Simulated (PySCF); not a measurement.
NICS in isomers of C6H8OSSi.

Definitions: NICS(0) = −σiso at the ring centroid; NICS(1) = −σiso and NICS(1)zz = −σzz at ±1 Å along the ring normal z. Level: GIAO PBE0/pcSseg-1 (PySCF, non-relativistic, gas phase) on the GFN2-xTB geometries, one conformer each. Atom numbers follow the mapped SMILES.

Question: Order these rings by mean NICS(1)zz, lowest (most negative) first (ppm).
A. ring C3–C4–S5–Si6–C8 in `[CH:1]#[C:2][C@@H:3]1[CH2:4][S:5][Si@@H:6]([OH:7])[C:8]1=[CH2:9]`
B. ring C5–C6–C7–C8–S9 in `[O:1]=[CH:2][SiH2:3][CH2:4][c:5]1[cH:6][cH:7][cH:8][s:9]1`
C. ring C5–C6–C7–C8–S9 in `[SiH3:1][O:2]/[CH:3]=[CH:4]\[c:5]1[cH:6][cH:7][cH:8][s:9]1`

Answer: C (-26.0), B (-24.4), A (-1.3).

```tsv
SMILES	ring	NICS(0)	NICS(1)	NICS(1)zz	HOMA	rms pucker (Å)	ring atoms with four or more neighbours
[SiH3]O/C=C\c1cccs1	5-membered ring with S; formal bonds all aromatic	-12.4	-11.1	-26.0	0.82	0.00	0
O=C[SiH2]Cc1cccs1	5-membered ring with S; formal bonds all aromatic	-11.5	-10.2	-24.4	0.76	0.00	0
C#C[C@@H]1CS[Si@@H](O)C1=C	5-membered ring with S and Si; formal bonds all single	-5.1	-4.2	-1.3	–	0.21	3
```

NICS(0) gives the same order. The isotropic NICS(1) gives the same order. HOMA uses Krygowski's 1993 parameters; it is left out where a ring has a four-coordinate atom, a triple bond, no multiple bond or a kind of bond without parameters. NICS(1) and NICS(1)zz are means over the two faces.

Time and hardware: 3 timed runs behind this (PBE0/pcSseg-1 NMR shielding; inputs of 17 atoms) took 71 to 85 s of wall time each, on one thread of Arm Neoverse N1. The hosts were shared, so the times are rough.
